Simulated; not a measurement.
`C[Si@H]1C[C@H]1Cl` → 3 C• + Cl• + 7 H• + Si•  (atomization)

Computed with an electronic-structure code on PBE0-D4/def2-TZVP structures; ΔE is electronic, products minus reactants. CBS: MP2 limit from def2 TZ/QZ plus the TZ coupled-cluster correction, frozen cores. This one scheme is used for every species, atoms too. DFT in def2-TZVPP. B3LYP here is the variant with VWN-RPA as its local correlation; programs differ in this. Open shells (•) are unrestricted, without spin–orbit coupling. Spin–orbit coupling would lower the free atoms: a little for C, Cl, Si.

`C[Si@H]1C[C@H]1Cl`:

```xyz
12

C     1.654   -0.381   -0.745
Si    0.458    0.506    0.362
C    -1.302    0.719   -0.173
C    -1.090   -0.359    0.904
Cl   -1.435   -2.027    0.439
H     2.452   -0.843   -0.161
H     2.107    0.301   -1.467
H     1.128   -1.168   -1.290
H     1.039    1.495    1.298
H    -1.565    0.335   -1.155
H    -1.912    1.568    0.120
H    -1.533   -0.145    1.869
```

```json
{"level": "r2SCAN-D4", "ΔE (kJ/mol)": "4409.9"}
{"level": "B2PLYP", "ΔE (kJ/mol)": "4330.8"}
{"level": "PBE", "ΔE (kJ/mol)": "4445.1"}
{"level": "PBE0", "ΔE (kJ/mol)": "4397.3"}
{"level": "B3LYP", "ΔE (kJ/mol)": "4332.2"}
{"level": "HF/def2-TZVPP", "ΔE (kJ/mol)": "3248.2"}
{"level": "MP2/def2-QZVPP", "ΔE (kJ/mol)": "4400.0"}
{"level": "CCSD/CBS(def2)", "ΔE (kJ/mol)": "4320.4"}
```

Task: What does CCSD(T)/CBS give? (Best estimate.)

Result: Computed: +4384.1 kJ/mol. The listed levels differ from it by 25.8, -53.3, 61.0, 13.2, -51.9, -1135.9, 15.9, -63.7 kJ/mol.

Largest T1 diagnostic among the species: 0.012.

The D4 term adds +44.6 kJ/mol with B3LYP and +23.4 kJ/mol with PBE0; it sums over pairs of atoms, weighted by their polarisabilities, and B3LYP, whose exchange is more repulsive, gets the larger term. In def2-TZVPP, CCSD(T) changes the Hartree–Fock value by +1026.5 kJ/mol (the triples alone add +63.7 kJ/mol) and MP2 changes it by +1087.3 kJ/mol; breaking electron pairs costs correlation energy, which Hartree–Fock lacks.

For atomizations the MP2-based limit and the directly extrapolated one differ by several kJ/mol either way, and by 10 to 25 for some Ge, Se and Sn compounds, so smaller differences from it don't rank the levels.

Wall-clock times of runs on species here (12 atoms): PBE0-D4/def2-TZVPP single point, 3.8 s; r2SCAN-D4/def2-TZVPP single point, 6 s; MP2/def2-QZVPP single point, 36 s; PBE0-D4/def2-TZVP relaxation, 52 s; CCSD(T)/def2-TZVPP single point, 3.3 min. They ran on 4 threads of Arm Neoverse V1. The hosts were shared, and the program was a development build.
